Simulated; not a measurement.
`C[CH]1[S][GaH]1` + `CCC(=O)O` → `CCC(=O)OC` + `[CH2]1[S][GaH]1`  (substitution at a C–C bond)

Isolated molecules relaxed with PBE0-D4/def2-TZVP; ΔE leaves out vibrations. CCSD(T)/CBS adds triple-zeta CCSD(T) − MP2 to the extrapolated MP2 energy (def2 sets, frozen cores). Functionals use def2-TZVPP. B3LYP here is the variant with VWN-RPA as its local correlation; programs differ in this. HSE06 is defined as in plane-wave codes. For Ga outer-core shells are correlated without core-valence functions, which leaves a few kJ/mol of doubt a bond. Scalar relativity is left out up to krypton. One conformer a species, not always the lowest.

| level | ΔE (kcal/mol) | difference from CCSD(T)/CBS |
| --- | --- | --- |
| LDA (SPW92) | 12.0 | 0.4 |
| PBE-D4 | 11.8 | 0.2 |
| revPBE-D4 | 11.8 | 0.2 |
| BLYP-D4 | 10.6 | -1.0 |
| B97M-V | 10.9 | -0.7 |
| PBE0-D4 | 11.7 | 0.1 |
| B3LYP-D4 | 10.5 | -1.1 |
| r2SCANh-D4 | 11.1 | -0.5 |
| HSE06-D4 | 11.7 | 0.1 |
| BHLYP-D4 | 10.1 | -1.5 |
| CAM-B3LYP-D4 | 9.8 | -1.8 |
| ωB97X-V | 9.9 | -1.7 |
| ωB97M-V | 10.6 | -1.0 |
| B2PLYP | 10.6 | -1.0 |
| PBE-QIDH | 11.7 | 0.1 |
| PBE | 11.4 | -0.2 |
| revPBE | 11.3 | -0.3 |
| BLYP | 9.8 | -1.8 |
| r2SCAN | 11.0 | -0.6 |
| PBE0 | 11.3 | -0.3 |
| B3LYP | 9.8 | -1.8 |
| r2SCANh | 11.0 | -0.6 |
| r2SCAN0 | 11.1 | -0.5 |
| HSE06 | 11.4 | -0.2 |
| BHLYP | 9.4 | -2.2 |
| CAM-B3LYP | 9.5 | -2.1 |
| RPA@PBE/def2-TZVPP | 9.6 | -2.0 |
| MP2/def2-SVP | 12.9 | 1.3 |
| CCSD/def2-SVP | 10.9 | -0.7 |
| CCSD(T)/def2-SVP | 11.1 | -0.5 |
| HF/def2-TZVPP | 8.1 | -3.5 |
| MP2/def2-TZVPP | 12.6 | 1.0 |
| SCS-MP2/def2-TZVPP | 11.2 | -0.4 |
| CCSD(T)/def2-TZVPP | 10.9 | -0.7 |
| HF/def2-QZVPP | 8.0 | -3.6 |
| MP2/def2-QZVPP | 12.9 | 1.3 |
| SCS-MP2/def2-QZVPP | 11.5 | -0.1 |
| HF/CBS(def2) | 7.9 | -3.7 |
| MP2/CBS(def2) | 13.2 | 1.6 |
| CCSD/CBS(def2) | 11.3 | -0.3 |
| CCSD(T)/CBS | 11.6 | 0 |

Largest T1 diagnostic among the species: 0.015.

Leaving LDA and LC-ωPBE aside and taking each functional with its dispersion term where it has one, the values spread over 2.0 kcal/mol, from CAM-B3LYP-D4 to PBE-D4. In def2-TZVPP, CCSD(T) changes the Hartree–Fock value by +2.8 kcal/mol (the triples alone add +0.3 kcal/mol) and MP2 changes it by +4.5 kcal/mol.

CCSD(T)/CBS has its own doubt, a few kJ/mol and more with outer-core shells, so smaller differences from it don't rank the levels.

Wall-clock times of runs on species here (6 to 14 atoms): revPBE-D4/def2-TZVPP single point (4 runs), 1.5 to 3.9 s each on 2 to 4 threads; LC-wPBE/def2-TZVPP single point (4 runs), 2 to 6 s each on 2 to 4 threads; CAM-B3LYP-D4/def2-TZVPP single point (4 runs), 2.4 to 8 s each on 2 to 4 threads; wB97X-V/def2-TZVPP single point (4 runs), 6 to 17 s each on 2 to 4 threads; wB97M-V/def2-TZVPP single point (4 runs), 8.5 to 24 s each on 2 to 4 threads; PBE0-D4/def2-TZVP vibrational analysis (4 runs), 57 s to 4.5 min each on 2 to 4 threads, plus one NVIDIA H100 GPU for one of the runs. They ran on Arm Neoverse V1 or Arm Neoverse V2 (where recorded). Some hosts and some GPUs were shared, so the times are rough. The program was a development build.
